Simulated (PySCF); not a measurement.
Structure problem from calculated spectra and properties.

Formula: C3H11FSi2.

| Item | Value |
| --- | --- |
| 13C NMR | chemical shifts (computed TMS as zero) by class: 78.3 (1 C), 8.0 (1 C), 5.7 (1 C) ppm [GIAO PBE0/pcSseg-1] |
| Dipole | 1.62 D [B3LYP/def2-SVPD] |
| Triplet | lowest triplet excitation (Tamm–Dancoff): 6.50 eV [TDA B3LYP/def2-SVPD] |
| UV, strongest line | among the 8 lowest singlet transitions: S5 at 7.74 eV (160 nm, f = 0.175) [TDDFT B3LYP/def2-SVPD] |
| UV, first state | lowest singlet excitation: 6.79 eV (183 nm, f = 0.001) [TDDFT B3LYP/def2-SVPD] |
| Polarisability | 94.5 au [B3LYP/def2-SVPD] |
| 1H NMR | chemical shifts (computed TMS as zero) by class: 4.92 (2 H), 4.08 (2 H), 3.90 (3 H), 1.02 (2 H), 0.73 (2 H) ppm [GIAO PBE0/pcSseg-1] |
| Rotational structure | rotational constants A, B, C: 5.170, 0.744, 0.678 GHz [GFN2-xTB] |

Gas-phase values; electronic properties from PySCF, density fitting. Levels stand in brackets. Isolated species at its GFN2-xTB geometry (one conformer only). NMR values are class means; diastereotopic atoms form classes of their own.

Problem. What is the compound? Reason from the data.

Solution. Numbering: `[F:1][CH2:2][SiH2:3][CH2:4][CH2:5][SiH3:6]`. Its formula, C3H11FSi2, gives 0 degrees of unsaturation, so no ring and no π bond. 3 carbons fall into 3 classes; from least to most shielded: sp3 C–F carbon [C2] (78.3 ppm), sp3 carbon bound to silicon [C4] (8.0 ppm), sp3 carbon bound to silicon [C5] (5.7 ppm). Hydrogen classes from least to most shielded: 2 H on an sp3 C–F carbon, C2 (4.92 ppm), 2 H on an SiH2 silicon, Si3 (4.08 ppm), 3 H on an SiH3 silicon, Si6 (3.90 ppm), 2 H on an sp3 carbon bound to silicon, C4 (1.02 ppm), 2 H on an sp3 carbon bound to silicon, C5 (0.73 ppm). The optimised geometry has point group C1 and is an asymmetric top. Structure: `FC[SiH2]CC[SiH3]`. Computed isomers that give other values at the same levels: `CC([SiH3])([SiH3])CF` (lowest singlet excitation: 7.00 eV (177 nm, f = 0.004)); `CC[SiH2][C@@H](F)[SiH3]` (1H chemical shifts (computed TMS as zero) by class: 5.38 (1 H), 4.36 (1 H), 4.04 (1 H), 4.01 (3 H), 1.18 (3 H), 1.16 (1 H), 0.90 (1 H) ppm); `C[SiH2]C[C@@H](F)[SiH3]` (13C chemical shifts (computed TMS as zero) by class: 91.5 (1 C), 21.9 (1 C), -4.5 (1 C) ppm). The assignments are read from this structure; whether some other isomer fits the data as well wasn't checked.

Shape of the structure used: `[F:1][CH2:2][SiH2:3][CH2:4][CH2:5][SiH3:6]`: F1–C2–Si3–C4 -55°, C2–Si3–C4–C5 180°, Si3–C4–C5–Si6 -179°.

Wall times with 17 atoms in the input: PBE0/pcSseg-1 NMR shielding (3 runs), 20 to 35 s each; TDDFT B3LYP/def2-SVPD (2 runs), 51 to 63 s each. They ran on one thread of various Arm Neoverse and Intel Xeon processors (where recorded). This isn't a like-for-like benchmark. Some hosts were shared with other jobs.
